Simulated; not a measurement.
Values are calculated unless marked as measured or tabulated.
Sn3+, 47 electrons, occupied as [Kr] 4d10 5d1 (not the ground configuration).

Code: a radial shooting solver on a logarithmic mesh with Libxc functionals. Model: scalar-relativistic Kohn-Sham, PBEsol, spin-polarised, spherical densities, point nucleus; open shells are filled with parallel spins first (spin-orbit coupling, left out, can overturn this in heavy ions).

Energy parts (hartree):
| part | energy |
|---|---|
| total | -6171.78881 |
| kinetic | 6443.52129 |
| electron-nucleus | -14870.26847 |
| Hartree | 2416.03479 |
| exchange-correlation | -161.07643 |

Orbitals (lengths in bohr, moments of r in powers of bohr):
| orbital | occ. | eigenvalue (hartree) | <r^4> | <r^2> | <1/r> |
|---|---|---|---|---|---|
| 1s up | 1 | -1066.952 | 3.410e-06 | 0.001143 | 53.06 |
| 1s down | 1 | -1066.952 | 3.410e-06 | 0.001143 | 53.06 |
| 2s up | 1 | -162.1304 | 0.0005932 | 0.01859 | 12.11 |
| 2s down | 1 | -162.1296 | 0.0005932 | 0.01859 | 12.11 |
| 2p up | 3 | -145.6973 | 0.0004265 | 0.01467 | 11.64 |
| 2p down | 3 | -145.6966 | 0.0004265 | 0.01467 | 11.64 |
| 3s up | 1 | -32.27739 | 0.02652 | 0.1318 | 4.299 |
| 3s down | 1 | -32.27694 | 0.02652 | 0.1318 | 4.299 |
| 3p up | 3 | -26.90783 | 0.02805 | 0.1325 | 4.094 |
| 3p down | 3 | -26.90732 | 0.02805 | 0.1325 | 4.094 |
| 3d up | 5 | -18.63506 | 0.02552 | 0.1176 | 3.864 |
| 3d down | 5 | -18.63433 | 0.02552 | 0.1176 | 3.864 |
| 4s up | 1 | -6.15009 | 0.8526 | 0.7572 | 1.697 |
| 4s down | 1 | -6.14817 | 0.8523 | 0.7571 | 1.697 |
| 4p up | 3 | -4.52510 | 1.230 | 0.8924 | 1.541 |
| 4p down | 3 | -4.52316 | 1.228 | 0.8921 | 1.541 |
| 4d up | 5 | -2.16663 | 3.246 | 1.358 | 1.236 |
| 4d down | 5 | -2.16357 | 3.201 | 1.352 | 1.238 |
| 4f up | 0 | -0.44837 | 400.3 | 15.59 | 0.3366 |
| 5s up | 0 | -1.42292 | 35.79 | 4.936 | 0.6198 |
| 5s down | 0 | -1.40263 | 33.69 | 4.810 | 0.6275 |
| 5p up | 0 | -1.07755 | 68.31 | 6.805 | 0.5214 |
| 5p down | 0 | -1.04787 | 61.93 | 6.507 | 0.5334 |
| 5d up | 1 | -0.65243 | 242.5 | 12.91 | 0.3735 |

The highest occupied level is 5d up at -17.754 eV. The configuration is held as typed, so some empty levels lie below it. Spin moment in Bohr magnetons: 1. Summed over all electrons, <r^2> = 35.69 bohr^2, which gives a Langevin (diamagnetic) susceptibility term of -28.3 x 10^-6 cm^3/mol.

Cost: the run behind this needed 0.26 s of wall time on one thread (processor not recorded).
